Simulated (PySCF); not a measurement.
Screening by computed properties: pick the candidate that meets the target.

All species are isolated and taken at one optimised geometry, non-relativistic unless stated; the electronic structure was computed with PySCF and density fitting.

The conformers computed, where there is a choice (atom-mapped SMILES and torsion angles):
- `[F:1][c:2]1[cH:3][cH:4][c:5](-[n:6]2[n:7][cH:8][cH:9][n:10]2)[cH:11][cH:12]1`: C4–C5–N6–N7 180°
- `[CH2:1]=[CH:2][C:3](=[C:4]=[P:5]/[CH:6]=[CH:7]/[CH3:8])[O:9][CH3:10]`: C1–C2–C3–C4 -178°, C4–P5–C6–C7 180°, C2–C3–O9–C10 179°
- `[CH3:1][CH2:2][P@H:3](=[O:4])[c:5]1[cH:6][cH:7][cH:8][cH:9][cH:10]1`: C1–C2–P3–O4 58°, C2–P3–C5–C6 -63°
- `[CH2:1]=[CH:2][S:3][CH2:4][CH2:5][CH3:6]`: C1–C2–S3–C4 2°, C2–S3–C4–C5 78°, S3–C4–C5–C6 67°
- `[O:1]=[C:2]([OH:3])[C:4]1=[C:5]([CH2:6][SiH3:7])[CH2:8][SiH2:9]1`: O1–C2–C4–C5 6°, C4–C5–C6–Si7 -86°, H–O3–C2–O1 0°

The conformers of `SC1CCCC1`, `C=C1C[C@@H]1[C@@H]1CCO[SiH2]1` and `OCC1=C[SiH2][C@H]2C[C@@H]1C2` aren't listed.

Question: Wanted: HOMO energy between -7 eV and -6.5 eV (PBE0/pcSseg-1) and HOMO–LUMO gap below 7 eV (PBE0/pcSseg-1), at GFN2-xTB geometries. Which candidate meets both?
A. `C=C1C[C@@H]1[C@@H]1CCO[SiH2]1`
B. `SC1CCCC1`
C. `CC[P@H](=O)c1ccccc1`
D. `C/C=C/P=C=C(OC)C=C`
E. `c1cc(F)ccc1-n1nccn1`
F. `[C@H]12[SiH2]C=C(CO)[C@@H](C2)C1`

Answer: E. Computed values:
```csv
species,HOMO energy,HOMO–LUMO gap
CC[P@H](=O)c1ccccc1,-7.60 eV,6.63 eV
C=C1C[C@@H]1[C@@H]1CCO[SiH2]1,-7.38 eV,7.47 eV
[C@H]12[SiH2]C=C(CO)[C@@H](C2)C1,-7.25 eV,6.87 eV
c1cc(F)ccc1-n1nccn1,-6.84 eV,5.57 eV
SC1CCCC1,-6.67 eV,7.33 eV
C/C=C/P=C=C(OC)C=C,-6.28 eV,4.66 eV
```

Question: Wanted: smallest rotational constant between 0.5 GHz and 1 GHz (GFN2-xTB) and dipole moment above 3 D (PBE0/pcSseg-1), at GFN2-xTB geometries. Which candidate meets both?
A. `[SiH3]CC1=C([SiH2]C1)C(O)=O`
B. `C=CSCCC`
C. `CC[P@H](=O)C1=CC=CC=C1`
D. `Fc1ccc(-n2nccn2)cc1`
E. `N#CC1[SiH2]C[SiH2]1`

Answer: C. Computed values:
```
                    species  smallest rotational constant  dipole moment
        Fc1ccc(-n2nccn2)cc1                     0.447 GHz         1.72 D
[SiH3]CC1=C([SiH2]C1)C(O)=O                     0.629 GHz         1.55 D
     CC[P@H](=O)C1=CC=CC=C1                     0.699 GHz         4.10 D
        N#CC1[SiH2]C[SiH2]1                     1.385 GHz         4.86 D
                    C=CSCCC                     1.553 GHz         1.33 D
```

Time and hardware: 9 timed runs behind this (PBE0/pcSseg-1 NMR shielding; inputs of 13 to 21 atoms) took 17 s to 2.5 min of wall time each (median 56 s), on one thread of various Arm Neoverse and Intel Xeon processors (where recorded). Some hosts were shared, so the times are rough.
